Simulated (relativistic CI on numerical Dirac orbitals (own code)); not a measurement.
Fr XLVIII: q coefficients and field-shift factors

Calculated at this level of theory: Dirac-Coulomb-Breit CI, separate exchange-only KLI orbitals for each configuration, derivatives by finite differences, unscaled Slater integrals, QED left out (own radial code, finite nucleus).

Configurations in the expansion (outside the closed core [Ar] 3d10 4s2): 4p⁶4d⁴, 4p⁶4d³4f, 4p⁵4d⁵, 4p⁶4d²4f², 4p⁶4d²5s². Levels of other configurations are missing.

With x = (α/α₀)² − 1 an excitation energy changes as ω = ω₀ + qx; K = 2q/ω₀ is the relative enhancement. Terms are leading LS components, so labels can repeat. The field-shift factor is F = δν/δ⟨r²⟩ for the transition from the lowest level.

Lowest level 4p⁶4d⁴ ³P0.

```csv
Level,ω₀ (cm⁻¹),q (cm⁻¹),F (GHz/fm²)
4p⁶4d⁴ ⁵D1,310279,357600,19.3
4p⁶4d⁴ ³F4,365720,355400,19.9
4p⁶4d⁴ ⁵D2,375604,366700,20.6
4p⁶4d⁴ ³F3,389466,363100,20.6
4p⁶4d⁴ ⁵D0,657446,713600,39
4p⁶4d⁴ ⁵D2,658623,704800,38.6
4p⁶4d⁴ ³H4,674046,714200,39.2
4p⁶4d⁴ ⁵D3,679692,714900,39.3
4p⁶4d⁴ ³H5,700024,710100,39.4
4p⁶4d⁴ ¹I6,715882,709500,39.6
4p⁶4d⁴ ³D1,716064,718500,40
4p⁶4d⁴ ³F3,730272,708600,39.8
4p⁶4d⁴ ³G4,736306,713600,40.1
```

At this charge energies of transitions that change n are usually good to better than 1 %, and those within a shell (Δn = 0) to a few per cent.

Problem. Which transition from the lowest level has the largest |K|?

Solution. 4p⁶4d⁴ ⁵D1 at 310279 cm⁻¹, K = 2.31.
